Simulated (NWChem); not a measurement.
Molecule: CH2ClNOSi; SMILES Cl[Si@H]1N=CO1

```xyz
7

Cl     0.0072     1.8388    -0.2626
Si    -0.0771    -0.0174     0.5683
N     -1.1303    -1.2251    -0.1756
C     -0.0167    -1.8004    -0.4557
O      1.1085    -1.1207    -0.0773
H     -0.0363     0.1011     2.0402
H      0.1372    -2.7724    -0.9498
```
Atoms are numbered in this order, from 1.

All runs: NWChem. Pople sets run with spherical d functions. Geometry: optimised at PBE0/def2-SVP. Vertical excitations in the gas phase.

**Question.** What does the run give for PBE0/6-31+G*, full TDDFT? Quantities: lowest excitation, singlet (eV); oscillator strength of that lowest state; orbital gap (eV).

**Answer.** 
| Item | Result |
|---|---|
| lowest excitation, singlet (eV) | 5.58 |
| oscillator strength of that lowest state | 0.001 |
| orbital gap (eV) | 7.52 |
